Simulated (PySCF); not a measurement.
A side-by-side comparison of computed properties.

First species: C₇H₁₃FO₂.
InChI=1S/C7H13FO2/c1-2-6-4-9-5-7(3-8)10-6/h6-7H,2-5H2,1H3/t6-,7-/m1/s1

Second species: C4H4ClF2N.
Geometry (PBE0-D3(BJ)/def2-SVP, Å), atoms numbered from 1 in this order:
```xyz
12
C4H4ClF2N angstrom
N     -0.394    2.754    0.235
C     -0.178    1.650   -0.030
C      0.133    0.253   -0.382
F      0.665    0.233   -1.649
C      1.173   -0.283    0.596
F      1.370   -1.610    0.362
C     -1.124   -0.613   -0.445
Cl    -1.979   -0.641    1.105
H      0.820   -0.135    1.628
H      2.116    0.266    0.441
H     -1.796   -0.219   -1.217
H     -0.815   -1.634   -0.703
```

Levels: B3LYP/def2-SVPD for HOMO energy, LUMO energy, HOMO–LUMO gap and static isotropic polarisability; TDDFT B3LYP/def2-SVPD for lowest singlet excitation; TDA B3LYP/def2-SVPD for lowest triplet excitation (Tamm–Dancoff); ΔSCF B3LYP/def2-SVPD for vertical ionisation energy. Geometries: PBE0-D3(BJ)/def2-SVP. Each species is one conformer at its optimised geometry, gas phase, non-relativistic unless stated. Electronic properties by PySCF.

Dipoles, sizes and rotational constants follow the conformer. The torsions of the flexible species, by atom-mapped SMILES:
- `[N:1]#[C:2][C@@:3]([F:4])([CH2:5][F:6])[CH2:7][Cl:8]`: C2–C3–C5–F6 174°, C2–C3–C7–Cl8 -60°

The conformers of `CC[C@@H]1COC[C@@H](CF)O1` aren't listed.

| property | column X | column Y |
| --- | --- | --- |
| HOMO energy | -9.05 eV | -6.95 eV |
| LUMO energy | -1.08 eV | 0.37 eV |
| HOMO–LUMO gap | 7.97 eV | 7.32 eV |
| lowest singlet excitation | 6.92 eV | 6.51 eV |
| lowest triplet excitation (Tamm–Dancoff) | 6.09 eV | 6.40 eV |
| static isotropic polarisability | 66.4 au | 91.8 au |
| vertical ionisation energy | 11.45 eV | 9.02 eV |

(1) Which column belongs to which species?

(2) How does each property change from the first species to the second?

## Answers

(1) Column X is the second species and column Y the first. The first has 23 atoms and 80 electrons, the second 12 and 70.

(2) HOMO energy -2.10 eV; LUMO energy -1.45 eV; HOMO–LUMO gap +0.65 eV; lowest singlet excitation +0.41 eV; lowest triplet excitation (Tamm–Dancoff) -0.31 eV; static isotropic polarisability -25.4 au; vertical ionisation energy +2.43 eV.

On the first: The polarisability is 13.61 Å³ as a volume (1 au = 0.148185 Å³), or 1.15 au for each of the 80 electrons. The vertical singlet–triplet gap S1 − T1 is 0.11 eV (TDDFT singlet less Tamm–Dancoff triplet; S1: HOMO→LUMO, weight 0.96; T1: HOMO→LUMO, weight 0.90).

On the second: The polarisability is 9.84 Å³ as a volume (1 au = 0.148185 Å³), or 0.95 au for each of the 70 electrons. The principal polarisabilities are 58.6, 67.9 and 72.6 au; their mean is the isotropic value.

Time and hardware: of two timed runs behind this (TDDFT B3LYP/def2-SVPD; inputs of 12 to 23 atoms), the shorter needed 3.2 min of wall time and the longer 5.8 min, on one thread (processor not recorded).
